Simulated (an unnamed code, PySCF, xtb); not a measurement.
Reaction R1 + R2 → P1, each structure at its B3LYP-D3(BJ)/def2-SVP stationary point, reached from a drawn start (curvature not checked).
P1, CH3F3O4S (SMILES O.O=S(=O)(O)C(F)(F)F) (charge 0, multiplicity 1):
```xyz
12

H      1.232    -0.355    -0.915
O      0.843     0.561    -1.150
S      0.164     1.147     0.160
O      0.780     0.548     1.347
O     -0.026     2.571     0.015
C     -1.515     0.334     0.028
F     -2.234     0.626     1.100
F     -2.147     0.737    -1.061
F     -1.342    -0.996    -0.033
O      1.663    -1.659    -0.134
H      0.923    -2.283    -0.098
H      1.661    -1.231     0.743
```
R1, CHF3O3S (SMILES O=S(=O)(O)C(F)(F)F) (charge 0, multiplicity 1):
```tsv
atom	x (Å)	y (Å)	z (Å)
O	1.3530	-0.3112	-0.9982
S	0.6878	0.4654	0.2671
O	1.1501	-0.1537	1.4972
O	0.7555	1.8799	-0.0148
C	-1.0903	-0.0740	0.0240
F	-1.8136	0.3789	1.0361
F	-1.5597	0.4060	-1.1152
F	-1.1371	-1.4040	0.0012
H	1.6541	-1.1876	-0.6976
```
R2: H2O (SMILES O), charge 0, multiplicity 1.

P less R. No zero-point or thermal terms. One arrangement of each flexible species, with no search for the lowest. No counterpoise correction.

Codes used: unnamed code (Gaussian orbitals); PySCF for the D3/D4 terms; xtb for the GFN methods. No computed number here is a measurement.

Q: One of these levels gives -30.9 kJ/mol for the reaction energy. Which?
(A) SVWN5/def2-TZVPPD
(B) HF/aug-cc-pV(Q+d)Z
(C) GFN2-xTB
(D) PBE-D3(BJ)/def2-TZVPPD

A: B, HF/aug-cc-pV(Q+d)Z. The others give -62.6 (GFN2-xTB), -87.0 (SVWN5/def2-TZVPPD), -55.6 (PBE-D3(BJ)/def2-TZVPPD)

The unnamed code is a quantum-chemistry and plane-wave program.
